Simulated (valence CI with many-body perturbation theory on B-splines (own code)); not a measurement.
Rg¹⁰⁶⁺: E2, E3, M1, M2 decay

Method: configuration interaction combined with many-body perturbation theory (CI+MBPT): three valence electrons over a frozen Dirac-Fock core [He], a basis of 11 s, 11 p, 10 d, 8 f, 5 g, 2 h functions for each j, with the one-electron correlation potential Σ1, the two-electron term Σ2, the three-electron term Σ3, Breit, model QED; selected CI, second order for the rest, scaled by the run's own slope (own B-spline code, finite nucleus).

No measured spectrum was set against this ion. As an estimate, large intervals hold to a few tenths of a per cent, small ones and those within an open d or f shell to about a per cent. The start configuration was taken from a lighter ion of the sequence.

Lines 1 to 50 of 120 in falling wavelength, among levels below 47550 eV, chosen from the decays that carry over 1 % of a level's rate. Wavelengths and rates use the calculated energies. Electric multipoles are in the length gauge, E1 and E2 with the static RPA response of the core. S is in atomic units (e²a₀⁴ for E2 and M2, e²a₀⁶ for E3), for M1 in squared Bohr magnetons. Weak lines are less certain than strong ones. Lines between different terms over intervals too small for the method are left out, as are lines whose strength nearly cancels. The highest levels of a list are the least certain.

Levels are named by their leading jj configuration (3d3/2^4 stands for four electrons in 3d with j = 3/2), which in mixed levels can hold well under half, so a name can repeat and another be missing. Letters in brackets count levels of one name in rising energy.

| λ vac (nm) | Upper | Lower | Type | A (s⁻¹) | S (a.u.) |
| --- | --- | --- | --- | --- | --- |
| 0.1159 | (2s 2p1/2 2p3/2) J=3/2 [a] | (2s 2p1/2^2) J=1/2 | M1 | 5.59e+12 | 1.29e+00 |
| 0.1156 | (2s 2p1/2 2p3/2) J=5/2 | (2s 2p1/2^2) J=1/2 | E2 | 2.20e+11 | 2.43e-06 |
| 0.1140 | (2s 2p3/2 3p3/2) J=7/2 | (2s 2p1/2 3p3/2) J=5/2 | M1 | 4.96e+12 | 2.18e+00 |
| 0.1140 | (2s 2p3/2^2) J=5/2 | (2s 2p1/2 2p3/2) J=5/2 | M1 | 4.60e+12 | 1.51e+00 |
| 0.1140 | (2s^2 2p3/2) J=3/2 | (2s^2 2p1/2) J=1/2 | M1 | 4.81e+12 | 1.06e+00 |
| 0.1140 | (2s^2 2p3/2) J=3/2 | (2s^2 2p1/2) J=1/2 | E2 | 2.85e+11 | 1.95e-06 |
| 0.1139 | (2s 2p3/2 3d5/2) J=9/2 | (2s 2p1/2 3d5/2) J=7/2 | M1 | 4.96e+12 | 2.72e+00 |
| 0.1136 | (2s 2p3/2^2) J=5/2 | (2s 2p1/2 2p3/2) J=3/2 [a] | M1 | 3.56e+12 | 1.16e+00 |
| 0.1136 | (2s 2p3/2 3d5/2) J=9/2 | (2s 2p1/2 3d5/2) J=5/2 [a] | E2 | 1.51e+11 | 2.55e-06 |
| 0.1103 | (2s 2p1/2 2p3/2) J=5/2 | (2s^2 2p1/2) J=1/2 | M2 | 5.70e+10 | 4.99e-07 |
| 0.1092 | (2s 2p1/2 5g9/2) J=7/2 | (2s 2p1/2 3d5/2) J=3/2 | E2 | 1.36e+13 | 1.51e-04 |
| 0.1091 | (2s 2p1/2 5g9/2) J=9/2 [b] | (2s 2p1/2 3d5/2) J=5/2 [b] | E2 | 1.33e+13 | 1.84e-04 |
| 0.1090 | (2s 2p1/2 5g9/2) J=9/2 [a] | (2s 2p1/2 3d5/2) J=5/2 [a] | E2 | 1.52e+13 | 2.10e-04 |
| 0.1090 | (2s^2 5g9/2) J=9/2 | (2s^2 3d5/2) J=5/2 | E2 | 1.64e+13 | 2.25e-04 |
| 0.1090 | (2s 2p1/2 5g9/2) J=11/2 | (2s 2p1/2 3d5/2) J=7/2 | E2 | 1.63e+13 | 2.69e-04 |
| 0.1065 | (2p1/2^2 4f5/2) J=5/2 | (2p1/2^2 3p1/2) J=1/2 | E2 | 2.13e+13 | 1.56e-04 |
| 0.1064 | (2s^2 4f5/2) J=5/2 | (2s^2 3p1/2) J=1/2 | E2 | 2.03e+13 | 1.48e-04 |
| 0.1061 | (2s 2p1/2 4f5/2) J=7/2 | (2s 2p1/2 3p1/2) J=3/2 | E2 | 2.15e+13 | 2.07e-04 |
| 0.1035 | (2s 2p1/2 5g7/2) J=5/2 | (2s 2p1/2 3d3/2) J=1/2 | E2 | 1.03e+13 | 6.55e-05 |
| 0.1034 | (2s 2p1/2 5g7/2) J=7/2 [b] | (2s 2p1/2 3d3/2) J=3/2 [b] | E2 | 1.10e+13 | 9.28e-05 |
| 0.1034 | (2p1/2^2 5g7/2) J=7/2 | (2p1/2^2 3d3/2) J=3/2 | E2 | 1.55e+13 | 1.31e-04 |
| 0.1033 | (2s 2p1/2 5g7/2) J=7/2 [a] | (2s 2p1/2 3d3/2) J=3/2 [a] | E2 | 1.44e+13 | 1.21e-04 |
| 0.1033 | (2s^2 5g7/2) J=7/2 | (2s^2 3d3/2) J=3/2 | E2 | 1.54e+13 | 1.29e-04 |
| 0.1032 | (2s 2p1/2 5g7/2) J=9/2 | (2s 2p1/2 3d3/2) J=5/2 | E2 | 1.54e+13 | 1.61e-04 |
| 0.06385 | (2s 2p1/2 3p1/2) J=1/2 [a] | (2s 2p1/2 2p3/2) J=3/2 [a] | E2 | 2.18e+13 | 4.13e-06 |
| 0.06368 | (2s^2 3p1/2) J=1/2 | (2s^2 2p3/2) J=3/2 | E2 | 2.80e+13 | 5.24e-06 |
| 0.06368 | (2s^2 3p1/2) J=1/2 | (2s^2 2p3/2) J=3/2 | M1 | 4.86e+12 | 9.31e-02 |
| 0.05508 | (2s 2p1/2 3p3/2) J=5/2 | (2s 2p1/2 2p3/2) J=3/2 [b] | E2 | 4.66e+12 | 1.27e-06 |
| 0.05502 | (2p1/2^2 3p3/2) J=3/2 | (2p1/2^2 2p3/2) J=3/2 | E2 | 1.76e+13 | 3.18e-06 |
| 0.05472 | (2s 2p3/2 3p3/2) J=7/2 | (2s 2p3/2^2) J=5/2 | E2 | 1.31e+13 | 4.57e-06 |
| 0.05471 | (2s 2p1/2 3p3/2) J=5/2 | (2s 2p1/2 2p3/2) J=5/2 | E2 | 1.01e+13 | 2.66e-06 |
| 0.05471 | (2s 2p1/2 3p3/2) J=3/2 [a] | (2s 2p1/2 2p3/2) J=3/2 [a] | E2 | 1.31e+13 | 2.30e-06 |
| 0.05468 | (2p1/2 2p3/2 3p3/2) J=1/2 [b] | (2p1/2 2p3/2^2) J=5/2 | E2 | 2.26e+13 | 1.98e-06 |
| 0.05467 | (2s 2p3/2 3p3/2) J=1/2 [b] | (2s 2p3/2^2) J=3/2 | E2 | 2.28e+13 | 1.99e-06 |
| 0.05465 | (2s^2 3p3/2) J=3/2 | (2s^2 2p3/2) J=3/2 | E2 | 1.82e+13 | 3.17e-06 |
| 0.05463 | (2s 2p1/2 3p3/2) J=5/2 | (2s 2p1/2 2p3/2) J=3/2 [a] | E2 | 1.99e+12 | 5.19e-07 |
| 0.05295 | (2s 2p3/2 3d5/2) J=9/2 | (2s 2p3/2^2) J=5/2 | M2 | 2.39e+12 | 8.90e-07 |
| 0.05295 | (2s 2p3/2 3d5/2) J=9/2 | (2s 2p3/2^2) J=5/2 | E3 | 1.59e+11 | 5.90e-08 |
| 0.04026 | (2s^2 4p3/2) J=3/2 | (2s^2 2p3/2) J=3/2 | E2 | 7.12e+12 | 2.69e-07 |
| 0.03995 | (2s 2p1/2 4f7/2) J=7/2 [a] | (2s 2p1/2 2p3/2) J=3/2 [b] | E2 | 2.09e+13 | 1.52e-06 |
| 0.03991 | (2s 2p1/2 4f7/2) J=5/2 | (2s 2p1/2 2p3/2) J=1/2 | E2 | 5.30e+13 | 2.87e-06 |
| 0.03990 | (2s 2p1/2 4f7/2) J=7/2 [b] | (2s 2p1/2 2p3/2) J=3/2 [b] | E2 | 4.51e+13 | 3.26e-06 |
| 0.03990 | (2p1/2^2 4f7/2) J=7/2 | (2p1/2^2 2p3/2) J=3/2 | E2 | 8.00e+13 | 5.78e-06 |
| 0.03972 | (2s 2p1/2 4f7/2) J=7/2 [a] | (2s 2p1/2 2p3/2) J=3/2 [a] | E2 | 5.99e+13 | 4.23e-06 |
| 0.03971 | (2s 2p1/2 4f7/2) J=9/2 | (2s 2p1/2 2p3/2) J=5/2 | E2 | 8.14e+13 | 7.18e-06 |
| 0.03967 | (2s^2 4f7/2) J=7/2 | (2s^2 2p3/2) J=3/2 | E2 | 8.12e+13 | 5.70e-06 |
| 0.03717 | (2s 2p1/2 3p3/2) J=3/2 [a] | (2s 2p1/2^2) J=1/2 | E2 | 8.16e+12 | 2.07e-07 |
| 0.03713 | (2s 2p1/2 3p3/2) J=5/2 | (2s 2p1/2^2) J=1/2 | E2 | 1.76e+13 | 6.67e-07 |
| 0.03697 | (2s 2p3/2 3p3/2) J=7/2 | (2s 2p1/2 2p3/2) J=5/2 | E2 | 8.44e+12 | 4.16e-07 |
| 0.03697 | (2s 2p3/2 3p3/2) J=7/2 | (2s 2p1/2 2p3/2) J=5/2 | M1 | 3.54e+12 | 5.31e-02 |

Cost: the calculation behind this took 86 s (wall time) on one thread of Arm Neoverse V2. The host was shared with other jobs.
